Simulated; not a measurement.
## Telling isomers of CH7NSi2 apart by their spectra

These gas-phase data were calculated for one isomer of CH7NSi2 at B3LYP-D3(BJ)/def2-SVP (harmonic, unscaled wavenumbers; equilibrium rotational constants with average atomic masses):

```
rotational constants            : 8.075, 4.106, 2.96 GHz
all wavenumbers above 1500 cm⁻¹ : 3639, 3142, 3082, 2205, 2194, 2191, 2190
```

Candidates:

(1) `C1[SiH2]N[SiH2]1`, a singlet
(2) `C[SiH]=N[SiH3]`, a singlet

Task: Which structure fits?

Result: Candidate (1). The band at 3639 cm⁻¹ lies where the N–H stretch is expected; (2) has no mode between 3250 and 3800 cm⁻¹.

The same quantities for all candidates:

```tsv
	rotational constants (GHz)	wavenumbers above 1500 cm⁻¹	E above the lowest, B3LYP-D3(BJ)/def2-SVP (kcal/mol)
(1)	8.075, 4.106, 2.96	3639, 3142, 3082, 2205, 2194, 2191, 2190	0.0
(2)	13.2, 1.899, 1.711	3149, 3107, 3025, 2230, 2200, 2190, 2156	25.2
```

Harmonic stretches to hydrogen usually lie a few per cent above observed fundamentals. Each candidate is one conformer. Programs: an electronic-structure code.

Timing: 4 timed runs behind this (inputs of 11 atoms) took 24 s to 2.1 min of wall time each, on 2 threads of Intel Xeon Platinum 8375C (Ice Lake). The hosts were shared, so the times are rough. The program was a development build.
